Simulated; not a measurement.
Reactions of B2FH5Si (`B[SiH](B)F`).

Isolated molecules relaxed with PBE0-D4/def2-TZVP; ΔE leaves out vibrations. CCSD(T)/CBS is the MP2 limit (def2-TZVPP, def2-QZVPP) plus CCSD(T) − MP2 in def2-TZVPP, frozen cores. This one scheme is used for every species. DFT in def2-TZVPP. For Br, Se outer-core shells are correlated without core-valence functions, which leaves a few kJ/mol of doubt a bond. Scalar relativity is left out up to krypton. Each species was taken in one conformer, which may not be the lowest.

```
                                                               reaction  ωB97M-V (kJ/mol)  CCSD/CBS(def2) (kJ/mol)  HF/CBS(def2) (kJ/mol)  CCSD(T)/CBS(def2) (kJ/mol)
                           `B[SiH](B)F` + `CC=N` → `BN=CC` + `B[SiH2]F`              -144                     -136                   -135                        -138
          `B[SiH](B)F` + `[CH3][AlH2]` → `[BH2][AlH][CH3]` + `B[SiH2]F`                14                       10                      6                          12
             `B[SiH](B)F` + `C[SiH](O)Br` → `BO[SiH](C)Br` + `B[SiH2]F`              -158                     -156                   -172                        -155
                                `B[SiH](B)F` + H–F → `B[SiH](F)F` + BH₃              -162                     -161                   -195                        -157
          `B[SiH](B)F` + `[OH][AlH][OH]` → `B[O][AlH][OH]` + `B[SiH2]F`              -165                     -162                   -185                        -161
                 `B[SiH](B)F` + `N[SiH2]CO` → `BN[SiH2]CO` + `B[SiH2]F`              -156                     -153                   -164                        -153
  `B[SiH](B)F` + `[SiH3][SiH2][SeH]` → `B[Se][SiH2][SiH3]` + `B[SiH2]F`              -106                     -107                   -102                        -110
                       `B[SiH](B)F` + `CC(N)O` → `BNC(C)O` + `B[SiH2]F`              -176                     -171                   -175                        -173
`B[SiH](B)F` + `[OH][Al]([Cl])[Cl]` → `B[O][Al]([Cl])[Cl]` + `B[SiH2]F`              -158                     -157                   -179                        -155
             `B[SiH](B)F` + `C[SiH](N)Cl` → `BC[SiH](N)Cl` + `B[SiH2]F`               -39                      -35                    -37                         -35
```

Largest T1 diagnostic: 0.015, for `BN=CC`.

Wall-clock times of runs on species here (2 to 13 atoms): PBE0-D4/def2-TZVPP single point (23 runs), 0.15 to 19 s each on 2 to 4 threads; wB97M-V/def2-TZVPP single point (23 runs), 0.55 to 60 s each on 2 to 4 threads; PBE0-D4/def2-TZVP relaxation (23 runs), 0.76 s to 2.3 min each on 2 to 4 threads, plus one NVIDIA H100 GPU for one of the runs; PBE0-D4/def2-TZVP vibrational analysis (19 runs), 1.2 s to 7 min each on 2 to 4 threads, plus one NVIDIA H100 GPU for one of the runs. They ran on various AMD EPYC, Arm Neoverse and Intel Xeon processors (where recorded). Some hosts and some GPUs were shared, so the times are rough. The program was a development build.
